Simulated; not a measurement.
Geometry optimisation, DFT PBEsol, scalar-relativistic, plane waves, PAW.

Input:

```yaml
crystal:
  lattice:
    - [7.67918, 0.0, 0.0]
    - [0.0, 7.67918, 0.0]
    - [0.0, 0.0, 20.219735]
  atoms:
    - { symbol: H, position: [0.40939201, 0.0, 0.04945663] }
    - { symbol: H, position: [0.09060797, 0.0, 0.04945663] }
    - { symbol: H, position: [0.90939198, 0.0, 0.04945663] }
    - { symbol: H, position: [0.59060795, 0.0, 0.04945663] }
    - { symbol: H, position: [0.40939201, 0.49999998, 0.04945663] }
    - { symbol: H, position: [0.09060797, 0.49999998, 0.04945663] }
    - { symbol: H, position: [0.90939198, 0.49999998, 0.04945663] }
    - { symbol: H, position: [0.59060795, 0.49999998, 0.04945663] }
    - { symbol: Si, position: [0.24999999, 0.0, 0.09226135] }
    - { symbol: Si, position: [0.74999997, 0.0, 0.09226135] }
    - { symbol: Si, position: [0.24999999, 0.49999998, 0.09226135] }
    - { symbol: Si, position: [0.74999997, 0.49999998, 0.09226135] }
    - { symbol: Si, position: [0.24999999, 0.24999999, 0.15939873] }
    - { symbol: Si, position: [0.74999997, 0.24999999, 0.15939873] }
    - { symbol: Si, position: [0.24999999, 0.74999997, 0.15939873] }
    - { symbol: Si, position: [0.74999997, 0.74999997, 0.15939873] }
    - { symbol: Si, position: [0.0, 0.24999999, 0.2265361] }
    - { symbol: Si, position: [0.49999998, 0.24999999, 0.2265361] }
    - { symbol: Si, position: [0.0, 0.74999997, 0.2265361] }
    - { symbol: Si, position: [0.49999998, 0.74999997, 0.2265361] }
    - { symbol: Si, position: [0.0, 0.0, 0.29367348] }
    - { symbol: Si, position: [0.49999998, 0.0, 0.29367348] }
    - { symbol: Si, position: [0.0, 0.49999998, 0.29367348] }
    - { symbol: Si, position: [0.49999998, 0.49999998, 0.29367348] }
    - { symbol: Si, position: [0.24999999, 0.09690689, 0.3558652] }
    - { symbol: Si, position: [0.74999997, 0.09690689, 0.3558652] }
    - { symbol: Si, position: [0.24999999, 0.40309309, 0.3558652] }
    - { symbol: Si, position: [0.74999997, 0.40309309, 0.3558652] }
    - { symbol: Cl, position: [0.74999997, -0.00124223, 0.45597707] }
    - { symbol: Cl, position: [0.24999999, 0.5012422, 0.45597707] }
    - { symbol: Cl, position: [0.74999997, 0.5012422, 0.45597707] }
    - { symbol: H, position: [1.26235709, 0.49634238, 0.52224895] }
basis:
  ecutwfc: 420.0
kpoints:
  mp_grid: { grid: [2, 2, 1] }
hamiltonian:
  xc: pbesol
  pseudopotentials: { kind: paw, paw: { folder: soft_1 } }
scf:
  occupations: { method: fermi_dirac, width: 0.05 }
  lower_state_search: "off"
relax:
  f_tol: 0.03
  max_steps: 60
  adjacent_minimum: "off"
  constraints: [{ sites: [0, 1, 2, 3, 4, 5, 6, 7, 8, 9, 10, 11] }]
output:
  write_density: true
  write_potential: true
  elf: true
  volumetric_format: npy
```

Run as:

```bash
$ dft run input.yaml --threads 2 --pin off --max-ram 5120MiB --backend cpu --events-out ev --progress --plain --runs-dir out
```

Where does it end, and by what steps?

It converged. Limits of this set-up: coarse k mesh, thin slab, slab without dipole correction, PAW files made for another functional, a typed lattice constant that wasn't relaxed here. After 22 steps the energy has fallen by 2.040 eV; H32 moved furthest, 2.24 Å.

```csv
step,energy less start (eV),largest force component (eV/Å),accepted
0,0.0000,3.171,yes
1,-0.9374,1.667,yes
2,-1.3782,2.054,yes
3,-1.5745,1.860,yes
4,-1.6734,1.232,yes
5,-1.7362,0.715,yes
6,-1.7751,0.255,yes
7,-1.7942,0.156,yes
8,-1.8085,0.109,yes
9,-1.8110,0.097,yes
10,-1.8151,0.509,yes
11,-1.8359,0.568,yes
12,-1.8725,0.349,yes
13,-1.9146,0.242,yes
14,-1.9639,0.195,yes
15,-2.0102,0.143,yes
16,-2.0244,0.397,yes
17,-2.0181,0.568,no
18,-2.0370,0.095,yes
19,-2.0399,0.059,yes
20,-2.0402,0.039,yes
21,-2.0403,0.033,yes
22,-2.0403,0.016,yes
```

```xyz
32
Lattice="7.6792 0.0000 0.0000 0.0000 7.6792 0.0000 0.0000 0.0000 20.2197" Properties=species:S:1:pos:R:3
H 3.144 0.000 1.000
H 0.696 0.000 1.000
H 6.983 0.000 1.000
H 4.535 0.000 1.000
H 3.144 3.840 1.000
H 0.696 3.840 1.000
H 6.983 3.840 1.000
H 4.535 3.840 1.000
Si 1.920 0.000 1.865
Si 5.759 0.000 1.865
Si 1.920 3.840 1.865
Si 5.759 3.840 1.865
Si 1.907 1.920 3.153
Si 5.771 1.919 3.145
Si 1.914 5.755 3.254
Si 5.766 5.763 3.273
Si -0.007 1.900 4.486
Si 3.845 1.851 4.423
Si 0.014 5.792 4.677
Si 3.826 5.791 4.645
Si 0.115 0.102 5.970
Si 3.723 0.087 5.955
Si 0.011 3.772 5.945
Si 3.830 3.732 5.808
Si 1.927 0.517 7.470
Si 5.754 0.620 7.032
Si 1.953 2.826 6.894
Si 5.721 3.036 6.985
Cl 5.739 0.052 9.039
Cl 2.248 3.966 9.003
Cl 5.472 3.738 9.024
H 11.326 3.856 9.029
```

Whether the end is a true minimum wasn't checked by a vibrational analysis.

Time of the run: 3.6 min on 2 threads of Intel(R) Xeon(R) Platinum 8488C (Sapphire Rapids) (shared host), peak memory 1.7 GiB.
